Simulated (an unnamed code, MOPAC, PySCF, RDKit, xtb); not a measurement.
Two conformers of C2H5BO (SMILES C=CBO), B3LYP-D3(BJ)/def2-TZVP minima.
Conformer 1 (charge 0, multiplicity 1):
```xyz
9

C      1.61704    -0.07311    -0.01827
C      0.38375    -0.41675    -0.39930
B     -0.86813     0.24696     0.21480
O     -2.09899    -0.14551    -0.21323
H      1.77672     0.68771     0.73890
H      2.50975    -0.52618    -0.43591
H      0.27163    -1.18467    -1.16187
H     -0.76702     1.09615     1.05673
H     -2.82476     0.31540     0.21816
```
Conformer 2 (charge 0, multiplicity 1):
```
atom    x (Å)    y (Å)   z (Å)
----  -------  -------  ------
C     -1.4660   0.2942  0.5460
C     -0.5173  -0.6424  0.4642
B      0.9962  -0.3106  0.3738
O      1.3832   0.9954  0.3785
H     -1.2113   1.3483  0.5528
H     -2.5216   0.0525  0.6087
H     -0.8290  -1.6838  0.4613
H      1.8307  -1.1689  0.3000
H      2.3351   1.1153  0.3194
```

No zero-point or thermal terms.

Frozen-core correlation. CBS(a, b) extrapolates the correlation energy as X⁻³ and adds the Hartree–Fock energy of set b. Rows in 6-31G* carry no dispersion term and start afresh at each structure (6-31G* with six Cartesian d functions). The state reached by PM6 isn't checked.

Run with the unnamed code (Gaussian basis) for Hartree–Fock, density functionals and correlated methods; MOPAC for PM6 (differences of heats of formation); PySCF for 6-31G* rows, the dispersion terms; RDKit for the force fields; xtb for the GFN methods. Values without a source in brackets are computed.

| level | electronic energy of conformer 2 less that of conformer 1 (kcal/mol) |
|---|---|
| UFF | 0.51 |
| PM6 | 0.40 |
| GFN1-xTB | 0.08 |
| HF/6-31G* | 1.27 |
| HF/cc-pVDZ | 1.46 |
| SVWN5/def2-TZVPP | 1.70 |
| BHLYP-D3(BJ)/def2-TZVPP | 1.54 |
| MP2/cc-pVQZ | 1.55 |
| MP2/CBS(cc-pVTZ, cc-pVQZ) + ΔCCSD(T)/cc-pVTZ | (withheld) |

Problem. Complete the blanks.

Solution. 
- MP2/CBS(cc-pVTZ, cc-pVQZ) + ΔCCSD(T)/cc-pVTZ, electronic energy of conformer 2 less that of conformer 1 (kcal/mol): 1.42

The unnamed code is a program for electronic structure.
